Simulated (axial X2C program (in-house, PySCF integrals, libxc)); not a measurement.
**Worked dissociation energy of FrMn⁻: BLYP, with spin–orbit coupling**

Computed with an axial X2C code built on PySCF integrals. Two-component (2c) means X2C with spin–orbit coupling and atomic mean-field two-electron Coulomb and Gaunt terms. Basis: Fr dyall-av2z [14s16p10d5f], Mn dyall-av2z [8s9p5d2f] (cores contracted in-house); Gaussian nuclei, density fitting, unrestricted open shells. Masses: Fr 223.020 u, Mn 54.938 u.

Molecular state: Ω = 5/2 (⟨Sz⟩ = 2.50, ⟨Lz⟩ = 0.00 at BLYP).

* E(Fr-) (2M_J = 0): -24282.273072 hartree
* E(Mn) (2M_J = 5): -1158.325383 hartree
* E(FrMn⁻) at Re: -25440.617453 hartree
* ωe: 20.0 cm⁻¹
* ωexe: 0.838 cm⁻¹

(1) Work out De and D0.

Occupations by symmetry block were frozen at the best pattern of an incomplete PBE0 search. Dissociation energies refer to the lowest single-determinant-based atoms at the same level and basis. Density functionals use the spin component along the axis (collinear). With several unpaired electrons one determinant need not be a pure state. The highest occupied level of some functionals is positive through self-interaction error; at Hartree–Fock it is bound. This is the top spin component of a Σ state; components of lower Ω are not single determinants and can lie lower. Under one Hamiltonian the search converged a single determinant, so lower ones may well exist.

The levels of this run spread widely (ωe from 20 to 35 cm⁻¹), so these constants depend on the method.

Each atomic determinant is the lowest at this level and need not be a pure J level. Totals compare only within one Hamiltonian and basis.

Answers

(1) De = -24282.273072 + (-1158.325383) − (-25440.617453) = 0.01900 hartree = 0.517 eV. The zero-point energy is ωe/2 − ωexe/4 = 10 cm⁻¹ = 0.001 eV, so D0 = 0.516 eV.

Run time: the run behind this (2 atoms in its input) needed 7.6 s (wall time) on one thread of Arm Neoverse N1. The host was shared with other jobs.
